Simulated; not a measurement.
Values are calculated unless marked as measured or tabulated.
At3+, configuration [Kr] 4d10 4f14 5s2 5p5 5d10 6s2 6p3 (not the ground configuration).

Code: a radial shooting solver on a logarithmic mesh with Libxc functionals. Model: scalar-relativistic Kohn-Sham, PBE, spin-polarised, spherical densities, finite nucleus; open shells are filled with parallel spins first (spin-orbit coupling, left out, can overturn this in heavy ions); Fermi nuclear charge, rms radius 5.5391 fm.

Energy parts (Ry):
| part | energy |
|---|---|
| total | -45707.2328 |
| kinetic | 52181.4700 |
| electron-nucleus | -114265.8117 |
| Hartree | 17196.2812 |
| exchange-correlation | -819.1723 |

Orbitals (lengths in bohr, moments of r in powers of bohr; r(max) is where P^2 peaks; r(90%) holds 90 % of the orbital's charge):
| orbital | occ. | eigenvalue (Ry) | <r^4> | r(max) | r(90%) | <1/r> |
|---|---|---|---|---|---|---|
| 1s up | 1 | -7048.465 | 2.954e-07 | 0.009303 | 0.0281 | 107.2 |
| 1s down | 1 | -7048.445 | 2.954e-07 | 0.009303 | 0.0281 | 107.2 |
| 2s up | 1 | -1280.410 | 0.00004197 | 0.05433 | 0.100 | 25.21 |
| 2s down | 1 | -1280.400 | 0.00004197 | 0.05433 | 0.100 | 25.21 |
| 2p up | 3 | -1089.926 | 0.00003569 | 0.04555 | 0.0961 | 21.86 |
| 2p down | 3 | -1089.910 | 0.00003569 | 0.04555 | 0.0961 | 21.86 |
| 3s up | 1 | -314.6757 | 0.001496 | 0.1533 | 0.243 | 9.337 |
| 3s down | 1 | -314.6631 | 0.001496 | 0.1533 | 0.243 | 9.337 |
| 3p up | 3 | -260.6018 | 0.001698 | 0.1542 | 0.252 | 8.373 |
| 3p down | 3 | -260.5875 | 0.001698 | 0.1542 | 0.252 | 8.373 |
| 3d up | 5 | -207.8441 | 0.001304 | 0.1257 | 0.237 | 7.834 |
| 3d down | 5 | -207.8302 | 0.001304 | 0.1257 | 0.237 | 7.834 |
| 4s up | 1 | -76.38370 | 0.03183 | 0.3434 | 0.520 | 4.040 |
| 4s down | 1 | -76.36160 | 0.03181 | 0.3435 | 0.520 | 4.040 |
| 4p up | 3 | -58.66297 | 0.04305 | 0.3635 | 0.562 | 3.613 |
| 4p down | 3 | -58.64009 | 0.04300 | 0.3636 | 0.562 | 3.613 |
| 4d up | 5 | -38.89375 | 0.05643 | 0.3683 | 0.603 | 3.256 |
| 4d down | 5 | -38.86772 | 0.05630 | 0.3684 | 0.603 | 3.257 |
| 4f up | 7 | -17.26595 | 0.08004 | 0.3274 | 0.656 | 2.885 |
| 4f down | 7 | -17.23510 | 0.07960 | 0.3274 | 0.655 | 2.887 |
| 5s up | 1 | -16.57399 | 0.6726 | 0.7347 | 1.11 | 1.751 |
| 5s down | 1 | -16.47525 | 0.6729 | 0.7345 | 1.11 | 1.751 |
| 5p up | 3 | -11.40910 | 1.135 | 0.8162 | 1.27 | 1.513 |
| 5p down | 2 | -11.31212 | 1.132 | 0.8166 | 1.27 | 1.513 |
| 5d up | 5 | -5.61700 | 2.907 | 0.9529 | 1.61 | 1.202 |
| 5d down | 5 | -5.51769 | 2.835 | 0.9537 | 1.60 | 1.205 |
| 6s up | 1 | -3.75416 | 18.79 | 1.652 | 2.56 | 0.7162 |
| 6s down | 1 | -3.57704 | 18.60 | 1.635 | 2.56 | 0.7243 |
| 6p up | 3 | -2.59565 | 40.24 | 1.971 | 3.10 | 0.5848 |
| 6p down | 0 | -2.40188 | 42.10 | 1.963 | 3.14 | 0.5834 |

The highest occupied level is 6p up at -35.316 eV. Spin moment in Bohr magnetons: 4.

Run time: the calculation behind this took 0.36 s on one thread (processor not recorded).
